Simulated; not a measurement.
A set of 12 reactions (ligand exchange), with CCSD(T)/CBS values in kJ/mol:

```tsv
reaction	ΔE
`[NH2][Nb](=[O])([OH])[Cl]` + H–F → `[O]=[Nb]([OH])([F])[Cl]` + NH₃	-75.9
`C[CH](C)[Mg][Cl]` + CH₃SH → `C[S][Mg][Cl]` + `CCC`	-151.5
`[OH][Ti]([OH])([F])[Cl]` + NH₃ → `[NH2][Ti]([OH])([F])[Cl]` + H₂O	46.7
`C[S][GeH2][CH3]` + HI → `[CH3][GeH2][I]` + CH₃SH	-43.7
`[GeH3][SnH3]` + `OBO` → `OB[O][SnH3]` + GeH₄	15.9
`[CH3][AlH][SiH2][SbH2]` + `O[SiH3]` → `[CH3][AlH][O][SiH3]` + `[SiH3][SbH2]`	-137.7
`C[SiH2]OB(O)O` + `CCS` → `CCSB(O)O` + `C[SiH2]O`	68.3
`ClC[SiH2]Cl` + H₂Te → `ClC[SiH2][TeH]` + HCl	32.3
`CO[SiH2]S[SiH3]` + HCl → `[SiH3]S[SiH2]Cl` + CH₃OH	3.1
`FC#[C][GeH2][SiH3]` + `O[SiH2][NH][AlH2]` → `[AlH2][NH][SiH2]O[SiH3]` + `FC#[C][GeH3]`	-87.3
`C=N[SiH](N)O` + HBr → `C=N[SiH](O)Br` + NH₃	-39.5
`FB(Cl)[SeH]` + `OC(F)(F)F` → `FB(Cl)OC(F)(F)F` + H₂Se	-42.5
```

Gas-phase electronic energies from the program, PBE0-D4/def2-TZVP geometries. CCSD(T)/CBS adds triple-zeta CCSD(T) − MP2 to the extrapolated MP2 energy (def2 sets, frozen cores). This one scheme is used for every species. DFT in def2-TZVPP. B3LYP here is the variant with VWN-RPA as its local correlation; programs differ in this. Elements past krypton have def2 core potentials. For Br, Ge, I, Mg, Nb, Sb, Se, Sn, Te, Ti outer-core shells are correlated without core-valence functions, which leaves a few kJ/mol of doubt a bond. Scalar relativity is left out up to krypton. One conformer a species, not always the lowest.

**Question.** Give the mean, mean absolute and largest difference (level minus CCSD(T)/CBS, kJ/mol) for: PBE-D4, B3LYP-D4, ωB97X-V, B2PLYP, PBE, r2SCAN, B3LYP, HF/def2-TZVPP, SCS-MP2/def2-TZVPP, HF/def2-QZVPP, MP2/def2-QZVPP, SCS-MP2/def2-QZVPP, MP2/CBS(def2), CCSD/CBS(def2). (Estimate.)

**Answer.** The calculation gave: 
```csv
level,mean,mean absolute,largest
PBE-D4,4.1,10.1,27.7
B3LYP-D4,-0.5,4.2,-11.1
ωB97X-V,-1.2,4.7,-16.2
B2PLYP,-1.5,5.3,-16.4
PBE,3.5,9.9,22.5
r2SCAN,-0.4,4.9,-18.5
B3LYP,-1.3,6.8,-18.1
HF/def2-TZVPP,-8.4,18.6,-52.6
SCS-MP2/def2-TZVPP,-1.8,5.0,-17.5
HF/def2-QZVPP,-9.2,19.9,-55.0
MP2/def2-QZVPP,-1.3,2.8,-6.2
SCS-MP2/def2-QZVPP,-2.8,4.3,-16.7
MP2/CBS(def2),-1.6,3.8,7.1
CCSD/CBS(def2),-0.9,2.7,-8.7
```

The largest T1 diagnostic in the set is 0.024, for `[NH2][Ti]([OH])([F])[Cl]` (customary mark 0.02).

CCSD(T)/CBS is a level of theory with its own doubt, and the functionals carry their triple-zeta basis error, so these figures describe this set and don't rank the functionals.

Wall times of runs on species here (2 to 13 atoms): PBE-D4/def2-TZVPP single point (44 runs), 0.2 to 12 s each on 2 to 4 threads, plus one NVIDIA H100 GPU for 2 of the runs; wB97X-V/def2-TZVPP single point (44 runs), 0.4 to 17 s each on 2 to 4 threads, plus one NVIDIA H100 GPU for 2 of the runs; PBE0-D4/def2-TZVP relaxation (44 runs), 0.65 to 94 s each on 2 to 4 threads, plus one NVIDIA H100 GPU for 4 of the runs; PBE0-D4/def2-TZVP vibrational analysis (36 runs), 0.8 s to 9.3 min each on 2 to 4 threads, plus one NVIDIA H100 GPU for 2 of the runs. They ran on various AMD EPYC, Arm Neoverse and Intel Xeon processors (where recorded). Some hosts and some GPUs were shared, so the times are rough. The program was a development build.
